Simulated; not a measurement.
Reactions of C5H8, SMILES `CC=C=CC`.

Isolated molecules relaxed with PBE0-D4/def2-TZVP; ΔE leaves out vibrations. CBS: MP2 limit from def2 TZ/QZ plus the TZ coupled-cluster correction, frozen cores. Functionals use def2-TZVPP. B3LYP here is the variant with VWN-RPA as its local correlation; programs differ in this. Elements past krypton have def2 core potentials. For Ga, Te outer-core shells are correlated without core-valence functions, which leaves a few kJ/mol of doubt a bond. Scalar relativity is left out up to krypton. One conformer a species, not always the lowest.

| reaction | B3LYP-D4 (kJ/mol) | PBE0-D4 (kJ/mol) | MP2/CBS(def2) (kJ/mol) | ωB97M-V (kJ/mol) |
| --- | --- | --- | --- | --- |
| `CC=C=CC` + `OC(=S)[TeH]` → `COC(=S)[TeH]` + `C=C=CC` | 39 | 45 | 48 | 44 |
| `CC=C=CC` + `B[SiH2]Cl` → `B[SiH](C)Cl` + `C=C=CC` | -39 | -39 | -41 | -42 |
| `CC=C=CC` + `[SH][GaH][Cl]` → `C[S][GaH][Cl]` + `C=C=CC` | 18 | 20 | 19 | 20 |
| `CC=C=CC` + `C[SiH](S)S` → `CS[SiH](C)S` + `C=C=CC` | 16 | 18 | 17 | 17 |

Problem. Give the CCSD(T)/CBS values in the same order. (Best estimate.)

Solution. The calculation gave: 44, -39, 19, 17 kJ/mol.

Largest T1 diagnostic: 0.016, for `OC(=S)[TeH]`.

Wall-clock times of runs on species here (5 to 13 atoms): PBE0-D4/def2-TZVPP single point (10 runs), 1 to 7 s each; PBE0-D4/def2-TZVP vibrational analysis (9 runs), 45 s to 4 min each. They ran on 2 to 4 threads of various Arm Neoverse and Intel Xeon processors (where recorded). Some hosts were shared with other jobs. The program was a development build.
